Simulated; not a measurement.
System: C$_{2}$H$_{10}$O$_{2}$Si$_{2}$ (charge 0, singlet). 
Structure (B3LYP-D3(BJ)/def2-TZVP minimum search):
SMILES: C[Si](C)(O)O[SiH3]
```xyz
16

C     -1.5280    -1.3501    -0.6206
Si    -0.7512     0.1878     0.0717
C     -1.5494     0.7807     1.6450
O     -0.8685     1.3178    -1.1296
O      0.8315    -0.0915     0.4298
Si     2.2770    -0.5030    -0.2155
H     -2.5808    -1.1845    -0.8570
H     -1.0232    -1.6580    -1.5385
H     -1.4649    -2.1740     0.0931
H     -2.6086     0.9967     1.4916
H     -1.4663     0.0259     2.4298
H     -1.0676     1.6902     2.0118
H     -0.5665     2.2110    -0.9487
H      2.1143    -1.5671    -1.2355
H      2.9120     0.6755    -0.8514
H      3.1514    -0.9984     0.8702
```

Total electronic energies in hartree. Valence correlation only, unless marked. No spin-orbit coupling. Non-relativistic unless marked X2C. CBS marks a two-point X^-3 extrapolation of the correlation energy; Hartree-Fock from the larger set. [CCSD(T)-MP2]/basis is that difference in the basis named.

| level | program | energy (Eh) |
|---|---|---|
| HF/aug-cc-pV(D+d)Z | unnamed code | -809.36405 |
| r2SCAN/def2-TZVPD | unnamed code | -811.77805 |
| B97M-V/def2-TZVPD | unnamed code | -811.76426 |
| PBE0-D3(BJ)/def2-TZVP | unnamed code + dftd3 | -811.45344 |
| PBE0-D4/def2-TZVPD | unnamed code + dftd4 | -811.45534 |
| BHLYP-D4/def2-TZVPD | unnamed code + dftd4 | -811.85344 |
| r2SCANh/def2-TZVPD | unnamed code | -811.76422 |
| r2SCAN0/def2-TZVPD | unnamed code | -811.74480 |
| B2GP-PLYP-D3(BJ)/def2-TZVPD | unnamed code + dftd3 | -811.42053 |
| RPA@PBE/cc-pV(T+d)Z | unnamed code | -811.18612 |
| RPA@PBE/cc-pV(Q+d)Z | unnamed code | -811.35669 |
| MP2/6-31G | unnamed code | -809.60367 |
| MP2/cc-pV(D+d)Z | unnamed code | -810.19798 |
| MP2/CBS(cc-pV(T+d)Z,cc-pV(Q+d)Z) | unnamed code | -810.7041 |
| RI-MP2/cc-pV(Q+d)Z | unnamed code | -810.64565 |
| SCS-MP2/cc-pwCVTZ | unnamed code | -810.56569 |
| SCS-MP2/cc-pV(Q+d)Z | unnamed code | -810.65750 |
| CCSD/6-31G* | unnamed code | -810.11522 |
| CCSD(T)/6-31G* | unnamed code | -810.13442 |
| X2C-CCSD(T)/cc-pVTZ-DK | unnamed code | -811.96197 |
| CCSD(T) with core electrons (1s frozen past Ne)/cc-pwCVTZ | unnamed code | -811.37879 |
| RI-MP2/CBS(cc-pV(T+d)Z,cc-pV(Q+d)Z)+[CCSD(T)-MP2]/cc-pV(Q+d)Z | unnamed code | -810.7949 |
| CCSD(T)/CBS(cc-pV(T+d)Z,cc-pV(Q+d)Z) | unnamed code | -810.7909 |

Totals of different functionals don't rank their quality; only differences between species are comparable.
